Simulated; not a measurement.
Reactions of CH$_{5}$ClOSi$_{2}$, SMILES `[SiH3]C1(Cl)O[SiH2]1`.

Program: an electronic-structure code. Geometries: PBE0-D4/def2-TZVP. ΔE: electronic, gas phase. CCSD(T)/CBS is the MP2 limit (def2-TZVPP, def2-QZVPP) plus CCSD(T) − MP2 in def2-TZVPP, frozen cores. This one scheme is used for every species. Functionals use def2-TZVPP. B3LYP here is the variant with VWN-RPA as its local correlation; programs differ in this. Elements past krypton have def2 core potentials. For Br, Sn outer-core shells are correlated without core-valence functions, which leaves a few kJ/mol of doubt a bond. Scalar relativity is left out up to krypton. One conformer a species, not always the lowest.

```json
{"reaction": "`[SiH3]C1(Cl)O[SiH2]1` + H₂ → `[SiH3]C1O[SiH2]1` + HCl", "B3LYP-D4 (eV)": "-0.72", "CCSD(T)/CBS(def2) (eV)": "-0.77"}
{"reaction": "`[SiH3]C1(Cl)O[SiH2]1` → `Cl[SiH2][SiH]1CO1`", "B3LYP-D4 (eV)": "-1.49", "CCSD(T)/CBS(def2) (eV)": "-1.50"}
{"reaction": "`[SiH3]C1(Cl)O[SiH2]1` + `CC(F)S` → `CC(F)S[SiH3]` + `ClC1O[SiH2]1`", "B3LYP-D4 (eV)": "-0.52", "CCSD(T)/CBS(def2) (eV)": "-0.52"}
{"reaction": "`[SiH3]C1(Cl)O[SiH2]1` + HBr → `ClC1(Br)O[SiH2]1` + SiH₄", "B3LYP-D4 (eV)": "0.57", "CCSD(T)/CBS(def2) (eV)": "0.61"}
{"reaction": "`[SiH3]C1(Cl)O[SiH2]1` + `O[CH2][SnH3]` → `[SiH3]O[CH2][SnH3]` + `ClC1O[SiH2]1`", "B3LYP-D4 (eV)": "-0.92", "CCSD(T)/CBS(def2) (eV)": "-0.90"}
{"reaction": "`[SiH3]C1(Cl)O[SiH2]1` → `Cl[SiH]1CO[SiH2]1`", "B3LYP-D4 (eV)": "-2.20", "CCSD(T)/CBS(def2) (eV)": "-2.23"}
{"reaction": "`[SiH3]C1(Cl)O[SiH2]1` + HCl → `ClC1(Cl)O[SiH2]1` + SiH₄", "B3LYP-D4 (eV)": "0.61", "CCSD(T)/CBS(def2) (eV)": "0.67"}
{"reaction": "`[SiH3]C1(Cl)O[SiH2]1` + `CC(N)O` → `CC(N)O[SiH3]` + `ClC1O[SiH2]1`", "B3LYP-D4 (eV)": "-0.93", "CCSD(T)/CBS(def2) (eV)": "-0.89"}
{"reaction": "`[SiH3]C1(Cl)O[SiH2]1` + H–F → `FC1([SiH3])O[SiH2]1` + HCl", "B3LYP-D4 (eV)": "0.15", "CCSD(T)/CBS(def2) (eV)": "0.28"}
{"reaction": "`[SiH3]C1(Cl)O[SiH2]1` → `ClC1O[SiH2]1` + `[SiH2]`", "B3LYP-D4 (eV)": "2.40", "CCSD(T)/CBS(def2) (eV)": "2.45"}
```

Largest T1 diagnostic: 0.015, for `FC1([SiH3])O[SiH2]1`.

Wall-clock times of runs on species here (2 to 14 atoms): CCSD(T)/def2-QZVPP single point (6 runs), 0.15 to 12 s each on 2 threads; B3LYP-D4/def2-TZVPP single point (20 runs), 0.1 to 9 s each on 2 to 4 threads; PBE0-D4/def2-TZVP relaxation (20 runs), 0.15 to 74 s each on 2 to 4 threads; PBE0-D4/def2-TZVP vibrational analysis (16 runs), 0.15 s to 4.3 min each on 2 to 4 threads. They ran on various AMD EPYC, Arm Neoverse and Intel Xeon processors (where recorded). Some hosts were shared with other jobs. The program was a development build.
